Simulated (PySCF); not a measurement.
C₂H₄BFO₃. Atoms are numbered in the order given.

```xyz
11

B      0.1216     0.3907     1.1414
F     -0.9943    -0.1479     1.6274
O      0.6595    -0.0632    -0.0475
C     -0.0986    -0.3309    -1.1525
C      0.6651    -1.1541    -2.1522
O     -1.2171     0.0834    -1.2808
H      0.0542    -1.3148    -3.0478
H      0.9401    -2.1202    -1.7008
H      1.6034    -0.6420    -2.4146
O      0.8016     1.3314     1.8242
H      0.3924     1.5526     2.6706
```

Geometry optimised at B3LYP-D3(BJ)/def2-SVP. The values are those of a single conformer.

These are PBE/def2-TZVP run with PySCF values and carry that method's errors.

ESP charges are fitted to the potential on shells at 1.4 to 2.0 van der Waals radii. Atomic charges (e):

| atom | IAO | Mulliken | ESP fit | Löwdin | meta-Löwdin |
|---|---|---|---|---|---|
| B1 | 0.70 | 0.39 | 0.70 | -1.09 | 0.63 |
| F2 | ___ | -0.21 | -0.29 | 0.35 | -0.29 |
| O3 | ___ | -0.24 | -0.43 | 0.42 | -0.37 |
| C4 | 0.52 | 0.27 | 0.81 | -0.47 | 0.50 |
| C5 | -0.48 | -0.36 | -0.74 | -0.26 | -0.39 |
| O6 | -0.41 | -0.25 | -0.50 | 0.17 | -0.40 |
| H7 | 0.17 | 0.14 | 0.21 | 0.14 | 0.14 |
| H8 | 0.18 | 0.14 | 0.21 | 0.14 | 0.15 |
| H9 | 0.18 | 0.14 | 0.21 | 0.15 | 0.15 |
| O10 | ___ | -0.35 | -0.61 | 0.24 | -0.49 |
| H11 | ___ | 0.33 | 0.42 | 0.22 | 0.36 |

Question: Fill in the missing entries. (Estimate from the structure and the level; the computed values follow.)

Answer: 
- F2, IAO: -0.32
- O3, IAO: -0.39
- O10, IAO: -0.53
- H11, IAO: 0.38

Computed Mayer and Wiberg (Löwdin basis) orders of the bonds:
```
bond     Mayer  Wiberg
-------  -----  ------
B1–F2     1.25    2.08
B1–O3     1.12    1.67
O3–C4     1.06    1.51
C4–C5     1.02    1.27
C4–O6     2.09    2.70
C5–H7     0.97    0.89
C5–H8     0.94    0.88
C5–H9     0.94    0.88
B1–O10    1.43    2.06
O10–H11   0.87    0.93
```
